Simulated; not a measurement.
CH3BCl, SMILES `C[B-]Cl` (charge -1, multiplicity 3).

Cartesian coordinates (Å):
```xyz
6

C     -0.5406     0.0480     0.0388
B      0.9236     0.6355     0.2205
Cl     2.4176    -0.3844    -0.2415
H     -0.7261    -0.8680     0.6307
H     -0.7854    -0.2132    -1.0079
H     -1.2891     0.7821     0.3593
```
Charge -1, spin multiplicity 3.

Q: Give the CASSCF energy (equal to ROHF for a triplet in this active space) and the corrected energy for frozen-core SC-NEVPT2@CASSCF(2e,2o)/aug-cc-pVTZ // B3LYP-D3(BJ)/def2-TZVPD.

A: 
| Item | Value |
|---|---|
| CASSCF energy | -523.7979 Ha |
| corrected energy | -524.2619 Ha |
